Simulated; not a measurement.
Trend from Ac to Lr: ionisation energy by Delta-SCF between NIST ground configurations, and size. Calculated with a radial shooting solver on a logarithmic mesh with Libxc functionals: Dirac Kohn-Sham, PBEsol, spin-unpolarised, spherical densities, finite nucleus; open shells are shared between the two j in proportion to 2j + 1; Fermi nuclear charge, rms radius of each element as measured or else 0.836 A^(1/3) + 0.57 fm.

| species | configuration | configuration of the ion | IE (eV) | NIST (eV) | kind | outermost | <r> outermost (bohr) |
|---|---|---|---|---|---|---|---|
| Ac | [Rn] 6d1 7s2 | [Rn] 7s2 | 5.144 | 5.380 | exp. | 7s1/2 | 4.33 |
| Th | [Rn] 6d2 7s2 | [Rn] 6d1 7s2 | 6.224 | 6.307 | exp. | 7s1/2 | 4.05 |
| Pa | [Rn] 5f2 6d1 7s2 | [Rn] 5f2 7s2 | 5.423 | 5.9 | semi-emp. | 7s1/2 | 4.12 |
| U | [Rn] 5f3 6d1 7s2 | [Rn] 5f3 7s2 | 5.446 | 6.194 | exp. | 7s1/2 | 4.05 |
| Np | [Rn] 5f4 6d1 7s2 | [Rn] 5f4 6d1 7s1 | 6.856 | 6.266 | exp. | 7s1/2 | 3.99 |
| Pu | [Rn] 5f6 7s2 | [Rn] 5f6 7s1 | 6.368 | 6.026 | exp. | 7s1/2 | 4.11 |
| Am | [Rn] 5f7 7s2 | [Rn] 5f7 7s1 | 6.431 | 5.974 | exp. | 7s1/2 | 4.06 |
| Cm | [Rn] 5f7 6d1 7s2 | [Rn] 5f7 7s2 | 5.271 | 5.992 | exp. | 7s1/2 | 3.82 |
| Bk | [Rn] 5f9 7s2 | [Rn] 5f9 7s1 | 6.560 | 6.198 | exp. | 7s1/2 | 3.97 |
| Cf | [Rn] 5f10 7s2 | [Rn] 5f10 7s1 | 6.627 | 6.282 | exp. | 7s1/2 | 3.92 |
| Es | [Rn] 5f11 7s2 | [Rn] 5f11 7s1 | 6.695 | 6.368 | exp. | 7s1/2 | 3.88 |
| Fm | [Rn] 5f12 7s2 | [Rn] 5f12 7s1 | 6.765 | 6.5 | semi-emp. | 7s1/2 | 3.83 |
| Md | [Rn] 5f13 7s2 | [Rn] 5f13 7s1 | 6.838 | 6.6 | semi-emp. | 7s1/2 | 3.79 |
| No | [Rn] 5f14 7s2 | [Rn] 5f14 7s1 | 6.912 | 6.626 | exp. | 7s1/2 | 3.75 |
| Lr | [Rn] 5f14 7s2 7p1 | [Rn] 5f14 7s2 | 4.011 | 4.96 | exp. | 7p3/2 | 5.47 |

Reference values: NIST Atomic Spectra Database (exp. = measured, semi-emp. = semi-empirical, theory = theoretical value adopted there). Spin polarisation and multiplet splitting are left out, so open shells lie too high by an amount that depends on their filling. Sharing an open shell by 2j + 1 raises it above the true ground level by a part of the spin-orbit splitting, which enters the differences from NIST.

Beside tabulated values, note that spin-unpolarised runs miss the spin-polarisation part of the exchange energy of open shells.

Time and hardware: 30 timed runs behind this took 0.2 to 0.46 s of wall time each (median 0.23 s), on one thread (processor not recorded).
